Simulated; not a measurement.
Reactions of `CB(F)[SiH2][AlH2]`.

Computed with an electronic-structure code on PBE0-D4/def2-TZVP structures; ΔE is electronic, products minus reactants. CCSD(T)/CBS adds triple-zeta CCSD(T) − MP2 to the extrapolated MP2 energy (def2 sets, frozen cores). This one scheme is used for every species. DFT in def2-TZVPP. For Br outer-core shells are correlated without core-valence functions, which leaves a few kJ/mol of doubt a bond. Scalar relativity is left out up to krypton. One conformer a species, not always the lowest.

```
                                                                         reaction  HF/CBS(def2) (kJ/mol)  PBE-D4 (kJ/mol)
                            `CB(F)[SiH2][AlH2]` + H₂O → `CB(O)F` + `[AlH2][SiH3]`                   -192             -149
                              `CB(F)[SiH2][AlH2]` + H–F → `F[SiH2][AlH2]` + `CBF`                   -171             -106
                      `CB(F)[SiH2][AlH2]` + `BNC` → `BN(C)B(C)F` + `[AlH2][SiH3]`                   -122              -86
`CB(F)[SiH2][AlH2]` + `OC[SiH2][SiH3]` → `[AlH2][O]C[SiH2][SiH3]` + `CB(F)[SiH3]`                   -147             -105
                  `CB(F)[SiH2][AlH2]` + `O[SiH3]` → `[AlH2][SiH2]O[SiH3]` + `CBF`                   -142              -80
                            `CB(F)[SiH2][AlH2]` + CH₄ → `CB(C)F` + `[AlH2][SiH3]`                    -37               -8
                `CB(F)[SiH2][AlH2]` + `CC(=O)O` → `CB(F)OC(C)=O` + `[AlH2][SiH3]`                   -152             -107
        `CB(F)[SiH2][AlH2]` + `O[SiH](O)O` → `O[SiH](O)[O][AlH2]` + `CB(F)[SiH3]`                   -176             -123
                      `CB(F)[SiH2][AlH2]` + `SBS` → `[AlH2][S]BS` + `CB(F)[SiH3]`                    -98              -77
                         `CB(F)[SiH2][AlH2]` + HBr → `[AlH2][Br]` + `CB(F)[SiH3]`                   -180             -134
```

Task: Give the CCSD(T)/CBS values in the same order. (An estimate is asked.)

Result: The calculation gave: -160, -127, -107, -127, -107, -20, -128, -149, -92, -156 kJ/mol.

Largest T1 diagnostic: 0.015, for `CC(=O)O`.

Wall times of runs on species here (2 to 14 atoms): PBE0-D4/def2-TZVPP single point (24 runs), 0.15 to 4.9 s each on 2 to 4 threads, plus one NVIDIA H100 GPU for one of the runs; PBE-D4/def2-TZVPP single point (24 runs), 0.2 to 7.5 s each on 2 to 4 threads, plus one NVIDIA H100 GPU for one of the runs; PBE0-D4/def2-TZVP relaxation (24 runs), 0.76 s to 2 min each on 2 to 4 threads, plus one NVIDIA H100 GPU for one of the runs; PBE0-D4/def2-TZVP vibrational analysis (18 runs), 0.8 s to 4.3 min each on 2 to 4 threads. They ran on various AMD EPYC and Arm Neoverse processors (where recorded). Some hosts and some GPUs were shared with other jobs. The program was a development build.
